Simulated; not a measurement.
One change: `O[CH2][Al]([F])[Cl]` becomes `O[CH2][AlH][Cl]`.

PBE0-D4/def2-TZVP geometries, multiplicity 1. Each molecule was computed in one conformer, which needn't be the lowest.

```json
{"property": "HOMO energy (B3LYP/def2-TZVPP) / eV", "`O[CH2][Al]([F])[Cl]`": "-7.47"}
{"property": "size of the dipole moment (B3LYP/def2-TZVPP) / D", "`O[CH2][Al]([F])[Cl]`": "1.14"}
{"property": "LUMO energy (B3LYP/def2-TZVPP) / eV", "`O[CH2][Al]([F])[Cl]`": "-1.07"}
{"property": "HOMO energy (PBE0/def2-TZVPP) / eV", "`O[CH2][Al]([F])[Cl]`": "-7.70"}
{"property": "LUMO energy (PBE/def2-TZVPP) / eV", "`O[CH2][Al]([F])[Cl]`": "-1.60"}
{"property": "HOMO energy (ωB97M-V/def2-TZVPP) / eV", "`O[CH2][Al]([F])[Cl]`": "-10.02"}
```

(1) Give the same properties after the change, and the shifts. (An estimate is asked.)

Results:

(1) The program gave:
```json
{"property": "HOMO energy (B3LYP/def2-TZVPP) / eV", "`O[CH2][AlH][Cl]`": "-7.44", "shift": "0.03"}
{"property": "size of the dipole moment (B3LYP/def2-TZVPP) / D", "`O[CH2][AlH][Cl]`": "1.71", "shift": "0.57"}
{"property": "LUMO energy (B3LYP/def2-TZVPP) / eV", "`O[CH2][AlH][Cl]`": "-1.63", "shift": "-0.56"}
{"property": "HOMO energy (PBE0/def2-TZVPP) / eV", "`O[CH2][AlH][Cl]`": "-7.67", "shift": "0.03"}
{"property": "LUMO energy (PBE/def2-TZVPP) / eV", "`O[CH2][AlH][Cl]`": "-2.17", "shift": "-0.57"}
{"property": "HOMO energy (ωB97M-V/def2-TZVPP) / eV", "`O[CH2][AlH][Cl]`": "-9.97", "shift": "0.05"}
```

Dipoles are sizes alone; their direction can turn.

B3LYP here is the variant with VWN-RPA as its local correlation; programs differ in this.

Positive LUMOs are unbound, so they and the gaps depend on the basis.

Wall-clock times of runs on species here (8 atoms): PBE0-D4/def2-TZVPP single point (2 runs), 2.7 to 4.7 s each; B97M-V/def2-TZVPP single point (2 runs), 7 to 14 s each; wB97M-V/def2-TZVPP single point (2 runs), 9.5 to 19 s each; PBE0-D4/def2-TZVP relaxation (2 runs), 46 to 80 s each; PBE0-D4/def2-TZVP vibrational analysis (2 runs), 94 s to 2.9 min each. They ran on 2 threads of Arm Neoverse V1 or Intel Xeon at 2.6 GHz. The hosts were shared, so the times are rough. The program was a development build.
